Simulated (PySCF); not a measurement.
Values are calculated unless marked as measured or tabulated.
## Ga3PH6(+)

The system: Ga3PH6(+), a small molecule; charge +1, doublet. The structure, one conformer, was relaxed in the gas phase by PBE0-D3(BJ)/def2-SVP. No frequency run checks that it is a minimum.

SMILES: [GaH2][P]([GaH2])[GaH2] (charge +1)

```csv
atom,x (Å),y (Å),z (Å)
P1,0.012,-0.002,0.000
Ga2,-1.436,0.871,1.724
Ga3,0.843,1.463,-1.730
Ga4,0.607,-2.341,0.006
H5,-1.784,-0.211,2.778
H6,-1.771,2.365,1.487
H7,1.649,0.684,-2.801
H8,0.426,2.934,-1.478
H9,-0.001,-3.081,1.225
H10,1.496,-2.708,-1.209
```

EPR values by unrestricted B3LYP, IGLO-III on P, def2-TZVP-core on Ga, pcH-1 on H (-core: s and p functions uncontracted, three tight s functions added).

(1) Predict g and the largest hyperfine couplings. Where does the spin sit?

(2) How do the isotropic couplings move with BHandHLYP?

Results:

(1) g = 2.0014, 2.0070, 2.0070. The spin sits on P1 (98 %, bonded to 3 Ga) by Mulliken populations.
```json
{"atom": "P1", "isotope": "31P", "isotropic (MHz)": "163.2", "dipolar, principal values (MHz)": "-269.4, -269.3, 538.8"}
{"atom": "Ga3", "isotope": "69Ga", "isotropic (MHz)": "-7.6", "dipolar, principal values (MHz)": "-15.1, -3.8, 18.9"}
{"atom": "Ga2", "isotope": "69Ga", "isotropic (MHz)": "-7.5", "dipolar, principal values (MHz)": "-15.1, -3.8, 18.9"}
{"atom": "Ga4", "isotope": "69Ga", "isotropic (MHz)": "-7.0", "dipolar, principal values (MHz)": "-15.1, -3.7, 18.8"}
{"atom": "H9", "isotope": "1H", "isotropic (MHz)": "-5.6", "dipolar, principal values (MHz)": "-2.2, -1.3, 3.5"}
{"atom": "H6", "isotope": "1H", "isotropic (MHz)": "-5.6", "dipolar, principal values (MHz)": "-2.2, -1.3, 3.5"}
```

(2) P1 163.2 to 224.1 MHz, Ga3 -7.6 to -11.8 MHz, Ga2 -7.5 to -11.8 MHz, Ga4 -7.0 to -11.4 MHz.

Hyperfine couplings lack scalar relativity, which matters from Cu on.

Of two timed runs behind this (inputs of 10 atoms), the shorter needed 7.7 min of wall time and the longer 7.8 min, on one thread of Intel Xeon Platinum 8259CL. The hosts were shared with other jobs.
